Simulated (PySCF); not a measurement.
Excitations are Tamm–Dancoff values on a coarser integration grid. The basis has no diffuse functions, so Rydberg states are missing or too high.

C₆H₁₈InN₃, SMILES `C[N](C)[In]([N](C)C)[N](C)C` (charge 0, multiplicity 1)

These are PBE-D3(BJ)/def2-TZVP // PBE0-D3(BJ)/def2-SVP run with PySCF 2.14.0 values and carry that method's errors.

The HOMO is -4.39 eV and the dipole moment is 0.23 D. The HOMO–LUMO gap is 2.77 eV and the LUMO is -1.62 eV. The S1 excitation (TDA) comes out as 2.94 eV, the S1 oscillator strength is 0.008 and the brightest of the four lowest singlets (TDA) comes out as 3.88 eV. The T1 excitation (TDA) is 2.62 eV, the S1–T1 gap (TDA) is 0.32 eV and the total energy comes out as -593.4598 Ha. The cost is around 50 core-minutes (rough).

```xyz
28

C      2.4635    -1.7983     0.1829
N      1.9794    -0.4588     0.0067
C      3.0025     0.4830    -0.3480
In     0.0000    -0.0001    -0.0004
N     -1.3811    -1.4772    -0.1973
C     -1.1329    -2.6893    -0.9244
C     -2.7474    -1.3196     0.2132
N     -0.5999     1.9031     0.3820
C      0.2712     2.8894     0.9548
C     -1.8572     2.4323    -0.0640
H      3.2439    -1.8515     0.9715
H      1.6544    -2.4799     0.4882
H      2.9202    -2.2190    -0.7396
H      2.5905     1.4963    -0.4740
H      3.5146     0.2206    -1.2992
H      3.7949     0.5466     0.4280
H     -1.7366    -2.7615    -1.8550
H     -0.0755    -2.7717    -1.2203
H     -1.3749    -3.5910    -0.3224
H     -3.0814    -2.1611     0.8567
H     -3.4554    -1.2791    -0.6434
H     -2.8864    -0.3966     0.7971
H     -0.1979     3.3941     1.8260
H      0.5470     3.6930     0.2374
H      1.2078     2.4361     1.3149
H     -2.4299     2.8968     0.7669
H     -2.4944     1.6455    -0.4965
H     -1.7390     3.2178    -0.8417
```
